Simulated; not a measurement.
`[CH3][GeH2][C]#N` + CH₃OH → `C[O][GeH2][C]#N` + CH₄ at 700 K and 1 bar (ligand exchange at a Ge–C bond).

Calculated with an electronic-structure code (gas phase, PBE0-D4/def2-TZVP geometries, no zero-point term in ΔE). CBS: MP2 limit from def2 TZ/QZ plus the TZ coupled-cluster correction, frozen cores. This one scheme is used for every species. For Ge outer-core shells are correlated without core-valence functions, which leaves a few kJ/mol of doubt a bond. Scalar relativity is left out up to krypton. Each species was taken in one conformer, which may not be the lowest.

```
           species  CCSD(T)/CBS energy (Eh)  H − E (kJ/mol)  S (J/(mol·K))
`[CH3][GeH2][C]#N`              -2209.91781           226.9          427.4
             CH₃OH               -115.61712           170.8          288.5
 `C[O][GeH2][C]#N`              -2285.08390           249.6          473.0
               CH₄                -40.46206           145.9          224.0
```

H − E and S are ideal-gas, rigid-rotor, harmonic terms from PBE0-D4/def2-TZVP, for one conformer and one mirror image of each species. 1 Eh = 2625.50 kJ/mol, R = 8.31446 J/(mol·K).

Problem. By hand: ΔE, ΔH, ΔS and ΔG.

Solution. ΔE = (-2285.08390) + (-40.46206) − (-2209.91781) − (-115.61712) = -0.01103 Eh = -29.0 kJ/mol. Δ(H − E) = 249.6 + 145.9 − 226.9 − 170.8 = -2.2, so ΔH = -31.2 kJ/mol. ΔS = 473.0 + 224.0 − 427.4 − 288.5 = -18.9 J/(mol·K). ΔG = -31.2 − 700 × (-18.9)/1000 = -18.0 kJ/mol.

Problem. By hand: the equilibrium constant, and the temperature at which ΔG would vanish if ΔH and ΔS stayed fixed.

Solution. log₁₀ K = −ΔG/(RT ln 10) = 1.3. ΔG = 0 at ΔH/ΔS = 1651 K, though so small a ΔS makes that figure unsure.

TΔS isn't small against ΔH here. A doubt of 5 kJ/mol in ΔE shifts log₁₀ K by 0.4 here. Other conformers and mirror images would add mixing entropy, several J/(mol·K) or more a flexible species. Modes under 60 cm⁻¹, often nearly free rotors, make the harmonic entropy too high. These are equilibria of isolated gas molecules and say nothing of rates. Largest T1 diagnostic: 0.013 (customary marks: 0.02 for closed shells, 0.045 for open ones).

Wall times of runs on species here (5 to 10 atoms): PBE0-D4/def2-TZVP relaxation (4 runs), 0.85 to 23 s each; PBE0-D4/def2-TZVP vibrational analysis (4 runs), 1.7 s to 4.5 min each. They ran on 2 to 4 threads (processor not recorded). The program was a development build.
